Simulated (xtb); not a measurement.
xtb input (GFN1-xTB):

```bash
xtb mol.xyz --gfn 1 --sp --chrg 1 --uhf 2
```
mol.xyz:
```
2

Ta    -0.00000000    -0.00000000    -0.16506732
O      0.00000000     0.00000000     1.50623933
```

Output:

```
           -------------------------------------------------
          |                Calculation Setup                |
           -------------------------------------------------

           -------------------------------------------------
          |                 G F N 1 - x T B                 |
           -------------------------------------------------

        Reference                      10.1021/acs.jctc.7b00118
      * Hamiltonian:
        H0-scaling (s, p, d)           1.850000    2.250000    2.000000
        zeta-weighting                 0.000000
      * Dispersion:
        s8                             2.400000
        a1                             0.630000
        a2                             5.000000
        s9                             0.000000
      * Repulsion:
        kExp                           1.500000
        rExp                           1.000000
      * Coulomb:
        alpha                          2.000000
        third order                    atomic
        anisotropic                    false
      * Halogen bond correction:
        rad-scale                      1.300000
        damping                        0.440000

          ...................................................
          :                      SETUP                      :
          :.................................................:
          :  # basis functions                  14          :
          :  # atomic orbitals                  13          :
          :  # shells                            5          :
          :  # electrons                        10          :
          :  # halogen bonds                     0          :
          :  max. iterations                   250          :
          :  Hamiltonian                  GFN1-xTB          :
          :  restarted?                      false          :
          :  GBSA solvation                  false          :
          :  PC potential                    false          :
          :  electronic temp.          300.0000000     K    :
          :  accuracy                    1.0000000          :
          :  -> integral cutoff          0.2500000E+02      :
          :  -> integral neglect         0.1000000E-07      :
          :  -> SCF convergence          0.1000000E-05 Eh   :
          :  -> wf. convergence          0.2000000E-04 e    :
          :  Broyden damping             0.4000000          :
          :  net charge                          1          :
          :  unpaired electrons                  2          :
          ...................................................

 iter      E             dE          RMSdq      gap      omega  full diag
   1     -6.0448092 -0.604481E+01  0.116E+01    0.26       0.0  T
   2     -6.0465475 -0.173824E-02  0.863E+00    0.31       1.0  T
   3     -6.0543334 -0.778592E-02  0.488E+00    0.22       1.0  T
   4     -6.0749733 -0.206399E-01  0.361E-01    0.23       1.0  T
   5     -6.0751437 -0.170452E-03  0.833E-02    0.23       1.0  T
   6     -6.0751471 -0.333676E-05  0.190E-03    0.23      37.2  T
   7     -6.0751471 -0.681688E-09  0.139E-04    0.23     510.4  T
   8     -6.0751471 -0.297362E-10  0.151E-05    0.23    4674.5  T

   *** convergence criteria satisfied after 8 iterations ***

         #    Occupation            Energy/Eh            Energy/eV
      -------------------------------------------------------------
         1        2.0000           -0.9394161             -25.5628
         2        2.0000           -0.7105026             -19.3338
         3        2.0000           -0.7105026             -19.3338
         4        2.0000           -0.6981413             -18.9974
         5        0.9920           -0.5715411             -15.5524
         6        0.9920           -0.5715411             -15.5524 (HOMO)
         7        0.0161           -0.5630575             -15.3216 (LUMO)
         8                         -0.5055512             -13.7567
         9                         -0.5055512             -13.7567
        10                         -0.3958645             -10.7720
        11                         -0.2113318              -5.7506
       ...                                ...                  ...
        13                          0.1939009               5.2763
      -------------------------------------------------------------
                  HL-Gap            0.0084836 Eh            0.2309 eV
             Fermi-level           -0.6009036 Eh          -16.3514 eV

 transition dipole moment (au) for excitation:           5           6
     X       Y       Z
   0.0000   0.0000   0.0000  total (au/Debye):    0.000   0.000
 dE (eV)             :    0.000
 oscillator strength :  0.00000E+00

 SCC (total)                   0 d,  0 h,  0 min,  0.003 sec
 SCC setup                      ...        0 min,  0.000 sec (  4.738%)
 Dispersion                     ...        0 min,  0.000 sec (  2.172%)
 classical contributions        ...        0 min,  0.000 sec (  1.038%)
 integral evaluation            ...        0 min,  0.000 sec ( 16.534%)
 iterations                     ...        0 min,  0.001 sec ( 35.713%)
 molecular gradient             ...        0 min,  0.000 sec ( 12.322%)
 printout                       ...        0 min,  0.001 sec ( 26.958%)

         :::::::::::::::::::::::::::::::::::::::::::::::::::::
         ::                     SUMMARY                     ::
         :::::::::::::::::::::::::::::::::::::::::::::::::::::
         :: total energy              -6.034032178855 Eh    ::
         :: gradient norm              0.042076597043 Eh/a0 ::
         :: HOMO-LUMO gap              0.230850265907 eV    ::
         ::.................................................::
         :: SCC energy                -6.075147054416 Eh    ::
         :: -> electrostatic           0.194277353176 Eh    ::
         :: repulsion energy           0.041353510483 Eh    ::
         :: dispersion energy         -0.000238634921 Eh    ::
         :: halogen bond corr.         0.000000000000 Eh    ::
         :: add. restraining           0.000000000000 Eh    ::
         :: total charge               1.000000000000 e     ::
         :::::::::::::::::::::::::::::::::::::::::::::::::::::

           -------------------------------------------------
          |                Property Printout                |
           -------------------------------------------------

    * Orbital Energies and Occupations

         #    Occupation            Energy/Eh            Energy/eV
      -------------------------------------------------------------
         1        2.0000           -0.9394161             -25.5628
         2        2.0000           -0.7105026             -19.3338
         3        2.0000           -0.7105026             -19.3338
         4        2.0000           -0.6981413             -18.9974
         5        0.9920           -0.5715411             -15.5524
         6        0.9920           -0.5715411             -15.5524 (HOMO)
         7        0.0161           -0.5630575             -15.3216 (LUMO)
         8                         -0.5055512             -13.7567
         9                         -0.5055512             -13.7567
        10                         -0.3958645             -10.7720
        11                         -0.2113318              -5.7506
        12                         -0.2113318              -5.7506
        13                          0.1939009               5.2763
      -------------------------------------------------------------
                  HL-Gap            0.0084836 Eh            0.2309 eV
             Fermi-level           -0.6009036 Eh          -16.3514 eV

  Mulliken/CM5 charges         n(s)   n(p)   n(d)
     1Ta    1.54952  1.86120   0.284  0.172  2.994
Note: The following floating-point exceptions are signalling: IEEE_DENORMAL
normal termination of xtb
     2O    -0.54952 -0.86120   1.659  4.891  0.000

Wiberg/Mayer (AO) data.
largest (>0.10) Wiberg bond orders for each atom

 ---------------------------------------------------------------------------
     #   Z sym  total        # sym  WBO       # sym  WBO       # sym  WBO
 ---------------------------------------------------------------------------
     1  73 Ta   2.353 --     2 O    2.353
     2   8 O    2.353 --     1 Ta   2.353
 ---------------------------------------------------------------------------

Topologies differ in total number of bonds
Writing topology from bond orders to xtbtopo.mol

 dipole moment from electron density (au)
     X       Y       Z
  -0.0000   0.0000  -3.8549  total (Debye):    9.798

           -------------------------------------------------
          | TOTAL ENERGY               -6.034032178855 Eh   |
          | GRADIENT NORM               0.042076597043 Eh/α |
          | HOMO-LUMO GAP               0.230850265907 eV   |
           -------------------------------------------------

------------------------------------------------------------------------
------------------------------------------------------------------------
 total:
 SCF:
```
